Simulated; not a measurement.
Values are calculated unless marked as measured or tabulated.
Cf XI, configuration [Hg] 5f(5/2: 3, 7/2: 0) 6p(1/2: 2, 3/2: 3) (not the ground configuration). Code: a radial shooting solver on a logarithmic mesh with Libxc functionals. Model: Dirac Kohn-Sham, BLYP, spin-unpolarised, spherical densities, finite nucleus; Fermi nuclear charge, rms radius 5.84 fm (estimated from 0.836 A^(1/3) + 0.57 fm).

Radial electron density D(r) = 4 pi r^2 rho(r):

r (bohr)   D(r) (e/bohr)
0.0009127          29.09
0.001217           41.20
0.001611           56.61
0.002148           76.36
0.002865           99.37
0.003821           123.4
0.005097           144.3
0.006798           156.6
0.008995           156.5
0.012              146.2
0.016              137.4
0.02134            146.6
0.02846            174.5
0.03796            192.8
0.05023            176.9
0.067              156.9
0.08936            177.6
0.1192             185.1
0.159              135.8
0.212              126.4
0.2828             138.1
0.3741             87.68
0.499              51.23
0.6656             43.09
0.8877             26.03
1.184              14.19
1.579              5.855
2.089              1.079
2.787            0.05759
3.717          0.0005942

D(r) has 4 maxima, at r = 0.00779, 0.0383, 0.107, 0.263 bohr, and minima at 0.0165, 0.0675, 0.190 bohr, inside which lie 2.11, 10.83, 30.25 electrons.

Timing: the calculation behind this took 0.16 s (wall time) on one thread (processor not recorded).
